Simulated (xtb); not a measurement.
xtb input (GFN2-xTB):

```bash
xtb mol.xyz --gfn 2 --ohess tight --chrg 1 --uhf 0
```
mol.xyz:
```
6

W      0.02611591     0.01729778    -0.00759140
H      0.71880623     1.36638938    -1.01877370
H     -0.65491196     1.19984011     1.11859571
H      0.97560849    -0.76683526     1.40784673
H     -1.71412268    -0.62490459    -0.39506248
H      0.70263289    -1.15876805    -1.11018686
```

Output:

```
           -------------------------------------------------
          |                Calculation Setup                |
           -------------------------------------------------

molecular fragmentation (1/2 indicates fragments):
111112
# atoms in fragment 1/2:     5     1
 fragment masses (1/2) :      187.87        1.01
CMA distance (Bohr)    :   3.322
constraining FC (au)   :  0.0500

           -------------------------------------------------
          |                 G F N 2 - x T B                 |
           -------------------------------------------------

        Reference                      10.1021/acs.jctc.8b01176
      * Hamiltonian:
        H0-scaling (s, p, d)           1.850000    2.230000    2.230000
        zeta-weighting                 0.500000
      * Dispersion:
        s8                             2.700000
        a1                             0.520000
        a2                             5.000000
        s9                             5.000000
      * Repulsion:
        kExp                           1.500000    1.000000
        rExp                           1.000000
      * Coulomb:
        alpha                          2.000000
        third order                    shell-resolved
        anisotropic                    true
        a3                             3.000000
        a5                             4.000000
        cn-shift                       1.200000
        cn-exp                         4.000000
        max-rad                        5.000000

          ...................................................
          :                      SETUP                      :
          :.................................................:
          :  # basis functions                  15          :
          :  # atomic orbitals                  14          :
          :  # shells                            8          :
          :  # electrons                        10          :
          :  max. iterations                   250          :
          :  Hamiltonian                  GFN2-xTB          :
          :  restarted?                      false          :
          :  GBSA solvation                  false          :
          :  PC potential                    false          :
          :  electronic temp.          300.0000000     K    :
          :  accuracy                    1.0000000          :
          :  -> integral cutoff          0.2500000E+02      :
          :  -> integral neglect         0.1000000E-07      :
          :  -> SCF convergence          0.1000000E-05 Eh   :
          :  -> wf. convergence          0.1000000E-03 e    :
          :  Broyden damping             0.4000000          :
          :  net charge                          1          :
          :  unpaired electrons                  0          :
          ...................................................

[...]
     6   1 H    0.949 --     1 W    0.853
 ---------------------------------------------------------------------------

Topologies differ in total number of bonds
Writing topology from bond orders to xtbtopo.mol

molecular dipole:
                 x           y           z       tot (Debye)
 q only:        0.017       0.011      -0.003
   full:        0.017       0.011      -0.003       0.052
molecular quadrupole (traceless):
                xx          xy          yy          xz          yz          zz
 q only:        1.020       1.438      -0.649       1.356      -2.353      -0.371
  q+dip:        1.074       1.518      -0.683       1.431      -2.482      -0.391
   full:        0.996       1.407      -0.634       1.326      -2.301      -0.363

           -------------------------------------------------
          |                Geometry Summary                 |
           -------------------------------------------------

      molecular mass/u    :      188.8814813
   center of mass at/Å    :        0.0089989       0.0056422      -0.0011157
  moments of inertia/u·Å² :        0.1131359E+02   0.1207604E+02   0.1207890E+02
rotational constants/cm⁻¹ :        0.1490034E+01   0.1395957E+01   0.1395626E+01

           -------------------------------------------------
          |               Frequency Printout                |
           -------------------------------------------------
 projected vibrational frequencies (cm⁻¹)
eigval :       -0.00    -0.00    -0.00    -0.00     0.00     0.00
eigval :      589.42   589.63   705.79   705.93   766.29  1140.76
eigval :     1141.39  1307.47  1333.97  1334.08  1484.41  1566.49
 reduced masses (amu)
   1:  9.91   2: 43.26   3: 61.58   4:140.19   5:155.28   6:129.70   7:  1.35   8:  1.35
   9:  5.09  10:  5.10  11:  4.32  12:  1.01  13:  1.01  14:  1.01  15:  1.45  16:  1.45
  17:  2.57  18:  1.01
 IR intensities (km·mol⁻¹)
   1:  0.25   2:  1.22   3:  1.76   4:  4.03   5:  4.46   6:  3.74   7: 77.51   8: 76.84
   9:457.78  10:456.51  11:426.34  12:  0.00  13:  0.00  14:  0.00  15:113.61  16:113.36
  17: 97.16  18:  0.00
 Raman intensities (Ä⁴*amu⁻¹)
   1:  0.00   2:  0.00   3:  0.00   4:  0.00   5:  0.00   6:  0.00   7:  0.00   8:  0.00
   9:  0.00  10:  0.00  11:  0.00  12:  0.00  13:  0.00  14:  0.00  15:  0.00  16:  0.00
  17:  0.00  18:  0.00
 output can be read by thermo (or use thermo option).
 writing <g98.out> molden fake output.
 recommended (thermochemical) frequency scaling factor: 1.0
           -------------------------------------------------
          |             Thermodynamic Functions             |
           -------------------------------------------------

d3h symmetry found (for desy threshold:  0.10E+00) used in thermo

          ...................................................
          :                      SETUP                      :
          :.................................................:
          :  # frequencies                          12      :
          :  # imaginary freq.                       0      :
          :  linear?                             false      :
          :  only rotor calc.                    false      :
          :  symmetry                              d3h      :
          :  rotational number                       6      :
          :  scaling factor                  1.0000000      :
          :  rotor cutoff                   50.0000000 cm⁻¹ :
          :  imag. cutoff                  -20.0000000 cm⁻¹ :
Note: The following floating-point exceptions are signalling: IEEE_DENORMAL
normal termination of xtb
          :.................................................:

    mode    ω/cm⁻¹     T·S(HO)/kcal·mol⁻¹    T·S(FR)/kcal·mol⁻¹   T·S(vib)
   ------------------------------------------------------------------------
   ------------------------------------------------------------------------

   temp. (K)  partition function   enthalpy   heat capacity  entropy
                                   cal/mol     cal/K/mol   cal/K/mol   J/K/mol
 298.15  VIB   1.25                  453.499      5.493      1.972
         ROT   517.                  888.752      2.981     15.398
         INT   649.                 1342.252      8.474     17.370
         TR   0.251E+28             1481.254      4.968     41.595
         TOT                        2823.5054    13.4419    58.9648   246.7087

       T/K    H(0)-H(T)+PV         H(T)/Eh          T*S/Eh         G(T)/Eh
   ------------------------------------------------------------------------
    298.15    0.449954E-02    0.333540E-01    0.280161E-01    0.533791E-02
   ------------------------------------------------------------------------

         :::::::::::::::::::::::::::::::::::::::::::::::::::::
         ::                  THERMODYNAMIC                  ::
         :::::::::::::::::::::::::::::::::::::::::::::::::::::
         :: total free energy          -4.790949739578 Eh   ::
         ::.................................................::
         :: total energy               -4.796287651044 Eh   ::
         :: zero point energy           0.028854450118 Eh   ::
         :: G(RRHO) w/o ZPVE           -0.023516538651 Eh   ::
         :: G(RRHO) contrib.            0.005337911466 Eh   ::
         :::::::::::::::::::::::::::::::::::::::::::::::::::::

optimized geometry written to: xtbopt.xyz

           -------------------------------------------------
          | TOTAL ENERGY               -4.796287651044 Eh   |
          | TOTAL ENTHALPY             -4.762933658587 Eh   |
          | TOTAL FREE ENERGY          -4.790949739578 Eh   |
          | GRADIENT NORM               0.000102359617 Eh/α |
          | HOMO-LUMO GAP               4.004988924745 eV   |
           -------------------------------------------------

------------------------------------------------------------------------
------------------------------------------------------------------------
 total:
 SCF:
 ANC optimizer:
 analytical hessian:
```

The spin state was set by rule; other spins were not relaxed.
